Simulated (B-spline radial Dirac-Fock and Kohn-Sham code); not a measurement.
Hs⁷³⁺: L2-M45M45 lines in intermediate coupling

System: hassium as Hs⁷³⁺, configuration [Ar] 3d10 4s2 4p5 (predicted ground configuration).

The computed values come from a B-spline atomic structure program: ΔSCF Dirac-Fock with Breit, self-energy and vacuum polarisation, finite nucleus, configuration average. The two-hole levels come from diagonalising the Coulomb interaction among the jj configurations; intensities are independent-particle Coulomb rates. Kinetic energies are from the vacuum level. Correlation and solid-state effects are left out. Open outer shells are spectators and are not coupled to the holes.

```csv
kinetic energy (eV),J,leading jj holes (weight),leading LS term (weight)
17050.1,0,M4M4 (1.00),³P0 (0.57)
17088.4,2,M4M4 (1.00),³F2 (0.65)
17471.0,4,M4M5 (1.00),¹G4 (0.82)
17472.1,1,M4M5 (1.00),³P1 (1.00)
17479.4,2,M4M5 (1.00),³P2 (0.51)
17495.2,3,M4M5 (1.00),³F3 (1.00)
17840.6,0,M5M5 (1.00),¹S0 (0.57)
17873.9,2,M5M5 (1.00),¹D2 (0.48)
17887.4,4,M5M5 (1.00),³F4 (0.82)
```

The intensity is shared as follows: 17471.0 eV 67.3 %, 17088.4 eV 18.4 %, 17495.2 eV 8.3 %, 17873.9 eV 1.5 %, 17050.1 eV 1.5 %, 17479.4 eV 1.2 %, 17472.1 eV 0.9 %, 17887.4 eV 0.8 %, 17840.6 eV 0.1 %.

The strongest line, by its leading LS label ¹G4, lies at 17471.0 eV. The mean weight of the leading component is 1.00 in jj and 0.71 in LS coupling, so jj labels describe these levels better.
